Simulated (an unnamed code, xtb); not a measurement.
Stretching the C2–H3 bond in CH4MgO (SMILES [CH3][Mg][OH]) (multiplicity 1 held, fragments rigid). Energies count from the point at 1.093 Å.
Geometry at that point (charge 0, multiplicity 1):
```xyz
7

Mg     0.012    -0.082     0.059
C     -0.243     1.594    -1.144
H     -1.027     2.249    -0.755
H     -0.524     1.315    -2.163
H      0.676     2.184    -1.207
O      0.230    -1.508     1.082
H      0.346    -2.273     1.631
```

```json
[
 {"level": "GFN2-xTB", "energy at R = 3.497 Å (kcal/mol)": "127.61", "cost": "-"},
 {"level": "R-HF/def2-SVP", "energy at R = 3.497 Å (kcal/mol)": "175.30", "cost": "-"},
 {"level": "U-HF/def2-SVP", "energy at R = 3.497 Å (kcal/mol)": "86.21", "cost": "-"},
 {"level": "R-MP2/def2-SVP", "energy at R = 3.497 Å (kcal/mol)": "150.36", "cost": "-"},
 {"level": "R-SCS-MP2/def2-SVP", "energy at R = 3.497 Å (kcal/mol)": "143.37", "cost": "-"},
 {"level": "U-SCS-MP2/def2-SVP", "energy at R = 3.497 Å (kcal/mol)": "109.25", "cost": "-"},
 {"level": "R-CCSD/def2-SVP", "energy at R = 3.497 Å (kcal/mol)": "119.69", "cost": "-"},
 {"level": "U-CCSD/def2-SVP", "energy at R = 3.497 Å (kcal/mol)": "108.23", "cost": "-"},
 {"level": "R-CCSD(T)/def2-SVP", "energy at R = 3.497 Å (kcal/mol)": "93.31", "cost": "-"},
 {"level": "U-CCSD(T)/def2-SVP", "energy at R = 3.497 Å (kcal/mol)": "108.95", "cost": "-"},
 {"level": "CASSCF(2,2)/def2-SVP", "energy at R = 3.497 Å (kcal/mol)": "97.15", "cost": "-"},
 {"level": "SC-NEVPT2 on CASSCF(2,2)/def2-SVP", "energy at R = 3.497 Å (kcal/mol)": "107.16", "cost": "×1"},
 {"level": "FIC-NEVPT4(SD) on CASSCF(2,2)/def2-SVP", "energy at R = 3.497 Å (kcal/mol)": "107.82", "cost": "×1"},
 {"level": "FIC-MRCISD+Q on CASSCF(2,2)/def2-SVP", "energy at R = 3.497 Å (kcal/mol)": "108.04", "cost": "×2"}
]
```

The rows run from 86.21 (U-HF/def2-SVP) to 175.30 kcal/mol (R-HF/def2-SVP). In def2-SVP the value moves R-HF 175.30, R-MP2 150.36, R-CCSD 119.69, R-CCSD(T) 93.31, a shift of -81.99 from R-HF to R-CCSD(T). With the bond this far stretched, restricted coupled cluster fails: R-CCSD ends too high and R-CCSD(T) too low, so neither gives the bond's true energy, and unrestricted coupled cluster and the NEVPT and MRCI levels lie between 107.16 and 108.95 kcal/mol.

Restricted levels (R-, RO-) in cc, def2 and unpolarised 6-31G sets keep to the state of the molecule at rest. Unrestricted levels (U-) break spin symmetry where that is lower. Active spaces are followed from a long bond inwards. Curves can end on different states.

Frozen-core correlation.

Doubts at one or more of the structures used: a restricted determinant that unrestricted orbitals would lower (R-HF/def2-SVP, R-MP2/def2-SVP, R-SCS-MP2/def2-SVP, R-CCSD/def2-SVP, R-CCSD(T)/def2-SVP); a spin-contaminated determinant (U-HF/def2-SVP, U-SCS-MP2/def2-SVP, U-CCSD/def2-SVP, U-CCSD(T)/def2-SVP); other coupled-cluster roots lie near (R-CCSD/def2-SVP, R-CCSD(T)/def2-SVP); T1 above 0.05 (R-CCSD/def2-SVP, R-CCSD(T)/def2-SVP).

Programs: unnamed code (Gaussian orbitals); xtb for the GFN methods. Each number belongs to the level named beside it. The GFN methods have no spin term and hold the electronic entropy of 300 K.

Costs are rough ratios of core time to FIC-NEVPT4(SD) on CASSCF(2,2)/def2-SVP (about 4 s over the structures, on one shared machine); a dash marks a level with no comparable run of its own.

The unnamed code is an electronic-structure program.
